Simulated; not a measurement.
Results of a calculation; reference values are marked as such.
Zn4+, configuration [Ar] 3d8.

Level of theory: Dirac Kohn-Sham, PBE, spin-unpolarised, spherical densities, finite nucleus; open shells fill j = l - 1/2 first; Fermi nuclear charge, rms radius 3.9283 fm (a radial shooting solver on a logarithmic mesh with Libxc functionals).

Energy parts (hartree):
part                       energy
total                 -1791.28562
kinetic                1824.77604
electron-nucleus      -4258.62061
Hartree                 712.18021
exchange-correlation    -69.62127

Orbitals (lengths in bohr, moments of r in powers of bohr; r(max) is where P^2 peaks; r(90%) holds 90 % of the orbital's charge):
orbital  occ.  eigenvalue (hartree)       <r^4>   r(max)      <r>  r(90%)
1s1/2       2             -352.4447  0.00002983  0.03291  0.05031  0.0899
2s1/2       2             -45.05660    0.006321   0.1893   0.2260   0.350
2p1/2       2             -39.97425    0.004510   0.1502   0.1959   0.321
2p3/2       4             -39.09722    0.004777   0.1530   0.1993   0.326
3s1/2       2              -7.15529      0.4338   0.5857   0.6720    1.00
3p1/2       2              -5.53414      0.5375   0.5830   0.6905    1.06
3p3/2       4              -5.41699      0.5676   0.5909   0.7001    1.07
3d3/2       4              -2.70365       1.226   0.5487   0.7712    1.29
3d5/2       4              -2.68788       1.249   0.5512   0.7751    1.29
4s1/2       0              -1.82053       22.06    1.669    1.854    2.68
4p1/2       0              -1.45148       35.30    1.859    2.074    3.02
4p3/2       0              -1.43737       36.55    1.879    2.094    3.05

The highest occupied level is 3d5/2 at -73.141 eV. The density falls to 0.001 e/bohr^3 at r = 2.41 bohr. Summed over all electrons, <r^2> = 10.86 bohr^2, which gives a Langevin (diamagnetic) susceptibility term of -8.6 x 10^-6 cm^3/mol. The electron density at the nucleus is 2.508e+04 e/bohr^3.

Cost: the run behind this needed 0.11 s on one thread (processor not recorded).
